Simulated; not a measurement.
Results of a calculation; reference values are marked as such.
Task: Species: the astatine anion At-. Configuration: [Rn]. Code: a radial shooting solver on a logarithmic mesh with Libxc functionals. Model: scalar-relativistic Kohn-Sham, PBEsol, spin-polarised, spherical densities, finite nucleus; Fermi nuclear charge, rms radius 5.5391 fm; Watson sphere of charge +1 and radius 3.46 bohr. Some entries of the table are withheld. Estimate them.

orbital,occ.,eigenvalue (eV),r(max) (bohr)
1s,2,(1),0.009306
2s,2,-17373.01,0.05435
2p,6,-14784.25,0.04556
3s,2,-4237.807,0.1533
3p,6,-3502.972,0.1542
3d,10,-2785.604,(2)
4s,2,-996.6687,0.3435
4p,6,-755.8784,0.3637
4d,10,-487.2365,(3)
4f,14,-193.2678,0.3274
5s,2,-185.0816,0.7359
5p,6,-115.5422,0.8195
5d,10,(4),0.9654
6s,2,-18.6582,1.722
6p,6,-6.5065,(5)

Result: 
(1) 1s eigenvalue (eV): -95823.63
(2) 3d r(max) (bohr): 0.1257
(3) 4d r(max) (bohr): 0.3685
(4) 5d eigenvalue (eV): -38.3981
(5) 6p r(max) (bohr): 2.224

Cost: the run behind this took 0.44 s (wall time) on one thread (processor not recorded).
